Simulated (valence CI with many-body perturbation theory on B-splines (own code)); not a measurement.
**Pa⁷⁸⁺: calculated level list**

Level of theory: relativistic CI+MBPT: three valence electrons over a frozen Dirac-Fock core [Ne], radial functions for each j: 9 s, 9 p, 8 d, 6 f, 3 g, 1 h, with the one-electron correlation potential Σ1 (screened to all orders), the two-electron term Σ2, the three-electron term Σ3, Breit, model QED; selected single and double excitations, second order for the rest, scaled by the run's own slope (own B-spline code, finite nucleus).

No measured spectrum was set against this ion. As an estimate, large intervals hold to a few tenths of a per cent, small ones and those within an open d or f shell to about a per cent.

Levels 1 to 33 of 33, with energies above the lowest level, (3s^2 3p1/2) J=1/2. "Leading %" is the weight of the configuration and term that name the level; weights of strongly mixed levels are sums over their largest components and can fall short, so below about 35 % the name and the second component can differ from the true leading terms, or belong to a minority configuration. In the jj column 3d3/2^4 stands for four electrons in 3d with j = 3/2.

```csv
No.,Configuration,Term,J,E (Ry),Leading %,Leading jj,g,Second component
1,3s²3p,²P°,1/2,0.00,100,3s^2 3p1/2 (100 %),0.635,
2,3s3p²,⁴P,1/2,17.51,48,3s 3p1/2^2 (100 %),2.031,32 % 3s3p² ²S
3,3s²3p,²P°,3/2,73.39,99,3s^2 3p3/2 (99 %),1.312,
4,3s3p²,⁴P,3/2,87.83,86,3s 3p1/2 3p3/2 (99 %),1.597,10 % 3s3p² ²D
5,3s3p²,²D,5/2,89.63,64,3s 3p1/2 3p3/2 (99 %),1.316,35 % 3s3p² ⁴P
6,3s3p²,²D,3/2,91.29,40,3s 3p1/2 3p3/2 (72 %),0.966,28 % 3s3p² ²P
7,3s3p²,²P,1/2,92.55,68,3s 3p1/2 3p3/2 (100 %),1.288,32 % 3s3p² ⁴P
8,3s²3d,²D,3/2,96.15,71,3s^2 3d3/2 (71 %),0.835,18 % 3s3p² ²D
9,3s3p3d,⁴F°,3/2,107.69,57,3s 3p1/2 3d3/2 (84 %),0.686,13 % 3s3p3d ²D°
10,3p³,²P°,3/2,109.27,30,3p1/2^2 3p3/2 (61 %),1.082,19 % 3s3p3d ⁴F°
11,3s3p3d,⁴F°,5/2,109.73,38,3s 3p1/2 3d3/2 (100 %),1.000,36 % 3s3p3d ²F°
12,3s²3d,²D,5/2,110.58,98,3s^2 3d5/2 (98 %),1.182,
13,3s3p3d,⁴D°,1/2,112.41,54,3s 3p1/2 3d3/2 (100 %),0.411,40 % 3s3p3d ²P°
14,3s3p3d,⁴D°,3/2,113.49,25,3s 3p1/2 3d3/2 (78 %),1.258,22 % 3s3p3d ²P°
15,3s3p3d,⁴P°,5/2,125.38,38,3s 3p1/2 3d5/2 (100 %),1.342,32 % 3s3p3d ⁴D°
16,3s3p3d,²F°,7/2,126.88,39,3s 3p1/2 3d5/2 (100 %),1.221,38 % 3s3p3d ⁴F°
17,3s3p3d,²F°,5/2,127.83,50,3s 3p1/2 3d5/2 (99 %),1.027,24 % 3s3p3d ²D°
18,3s3p3d,²P°,3/2,128.16,39,3s 3p1/2 3d5/2 (97 %),1.112,32 % 3s3p3d ²D°
19,3p²3d,²D,3/2,129.00,43,3p1/2^2 3d3/2 (99 %),0.772,32 % 3p²3d ⁴F
20,3p²3d,²D,5/2,146.25,36,3p1/2^2 3d5/2 (99 %),1.182,19 % 3p²3d ⁴D
21,3s3p²,⁴P,5/2,162.25,64,3s 3p3/2^2 (100 %),1.434,36 % 3s3p² ²D
22,3s3p²,²S,1/2,165.89,67,3s 3p3/2^2 (99 %),1.942,20 % 3s3p² ⁴P
23,3s3p²,²P,3/2,166.58,58,3s 3p3/2^2 (99 %),1.182,32 % 3s3p² ²D
24,3p³,²D°,5/2,180.80,53,3p1/2 3p3/2^2 (53 %),1.186,17 % 3s3p3d ²D°
25,3p³,⁴S°,3/2,181.63,45,3p1/2 3p3/2^2 (83 %),1.422,38 % 3p³ ²D°
26,3s3p3d,⁴P°,1/2,183.02,53,3s 3p3/2 3d3/2 (67 %),1.680,33 % 3p³ ²P°
27,3s3p3d,⁴D°,3/2,183.22,41,3s 3p3/2 3d3/2 (90 %),1.246,28 % 3s3p3d ⁴P°
28,3p³,²P°,1/2,183.57,45,3s 3p3/2 3d3/2 (54 %),1.111,29 % 3s3p3d ⁴P°
29,3s3p3d,²F°,7/2,183.85,45,3s 3p3/2 3d3/2 (98 %),1.196,42 % 3s3p3d ⁴F°
30,3p³,²D°,5/2,184.03,30,3s 3p3/2 3d3/2 (68 %),1.155,26 % 3s3p3d ⁴D°
31,3s3p3d,²D°,3/2,186.80,57,3s 3p3/2 3d3/2 (92 %),0.996,17 % 3s3p3d ⁴P°
32,3s3p3d,²F°,5/2,187.82,58,3s 3p3/2 3d3/2 (85 %),0.982,14 % 3p³ ²D°
33,3s3p3d,²P°,1/2,188.56,55,3s 3p3/2 3d3/2 (78 %),0.614,20 % 3p³ ²P°
```

The ionisation energy to 3s² ¹S0 of the next ion comes out as 11285 eV (NIST: 11290 ± 120 eV (theoretical)). All 33 levels together are meant to be complete up to 194.27 Ry.

Time and hardware: the run behind this took 13 s on one thread of Arm Neoverse V2. The host was shared, so the time is rough.
